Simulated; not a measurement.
Results of a calculation; reference values are marked as such.
Neutral livermorium, 116 electrons, occupied as [Rn] 5f14 6d9 7s2 7p4 7d1 (a chosen configuration; the ground configuration is not known). Level of theory: Dirac Kohn-Sham, PBE, spin-unpolarised, spherical densities, finite nucleus; open shells are shared between the two j in proportion to 2j + 1; Fermi nuclear charge, rms radius 6.12 fm (estimated from 0.836 A^(1/3) + 0.57 fm) (a radial shooting solver on a logarithmic mesh with Libxc functionals). Some entries of the table are withheld. Estimate them.

| orbital | occ. | eigenvalue (eV) | r(max) (bohr) |
|---|---|---|---|
| 1s1/2 | 2 | -210989.5 | 0.004763 |
| 2s1/2 | 2 | -43658.74 | 0.03223 |
| 2p1/2 | 2 | -42731.55 | 0.02033 |
| 2p3/2 | 4 | -29413.13 | 0.03314 |
| 3s1/2 | 2 | -11809.65 | 0.09351 |
| 3p1/2 | 2 | (1) | (2) |
| 3p3/2 | 4 | (3) | (4) |
| 3d3/2 | 4 | -7266.890 | 0.08220 |
| 3d5/2 | 6 | -6740.412 | 0.08808 |
| 4s1/2 | 2 | -3446.945 | 0.2075 |
| 4p1/2 | 2 | -3196.378 | 0.2012 |
| 4p3/2 | 4 | -2262.032 | 0.2460 |
| 4d3/2 | 4 | -1864.962 | 0.2320 |
| 4d5/2 | 6 | -1720.465 | 0.2431 |
| 4f5/2 | 6 | -1200.927 | 0.1977 |
| 4f7/2 | 8 | -1157.915 | 0.2024 |
| 5s1/2 | 2 | -938.2424 | 0.4117 |
| 5p1/2 | 2 | -822.6991 | 0.4135 |
| 5p3/2 | 4 | -548.2347 | 0.4962 |
| 5d3/2 | 4 | -378.0470 | 0.5098 |
| 5d5/2 | 6 | -340.2550 | 0.5321 |
| 6s1/2 | 2 | -196.9877 | 0.8031 |
| 6p1/2 | 2 | -152.7585 | 0.8353 |
| 5f5/2 | 6 | -137.0529 | 0.5618 |
| 5f7/2 | 8 | -128.5163 | 0.5735 |
| 6p3/2 | 4 | -89.6570 | 1.021 |
| 6d3/2 | 3.6 | -36.6359 | 1.175 |
| 6d5/2 | 5.4 | -30.8266 | 1.240 |
| 7s1/2 | 2 | -26.9111 | 1.722 |
| 7p1/2 | 1.33333 | -15.6707 | 1.927 |
| 7p3/2 | 2.66667 | -7.7341 | 2.534 |
| 7d3/2 | 0.4 | -0.7280 | 5.090 |
| 7d5/2 | 0.6 | -0.6284 | 6.025 |

Answer. 
(1) 3p1/2 eigenvalue (eV): -11316.87
(2) 3p1/2 r(max) (bohr): 0.08446
(3) 3p3/2 eigenvalue (eV): -8076.288
(4) 3p3/2 r(max) (bohr): 0.1091

Time and hardware: the calculation behind this took 0.32 s on one thread of Arm Neoverse N1. The host was shared, so the time is rough.
